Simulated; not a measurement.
Values are calculated unless marked as measured or tabulated.
Problem. Ionisation of Lr, [Rn] 5f14 7s2 7p1, to Lr+, [Rn] 5f14 7s2, under several functionals. Scalar-relativistic Kohn-Sham, spin-polarised, spherical densities, finite nucleus; open shells are filled with parallel spins first (spin-orbit coupling, left out, can overturn this in heavy ions); a radial shooting solver on a logarithmic mesh with Libxc functionals. Known Delta-SCF values: r2SCAN 4.003 eV; exchange-only PBE 3.576 eV; OLYP 3.765 eV. What does PBEsol give, and what is its highest occupied eigenvalue?

Solution. 4.012 eV by Delta-SCF; the 7p eigenvalue is -2.125 eV. NIST: 4.96 eV (measured).

Time and hardware: 22 timed runs behind this needed 0.44 to 0.83 s of wall time each (median 0.48 s), on one thread of Arm Neoverse N1. The hosts were shared with other jobs.
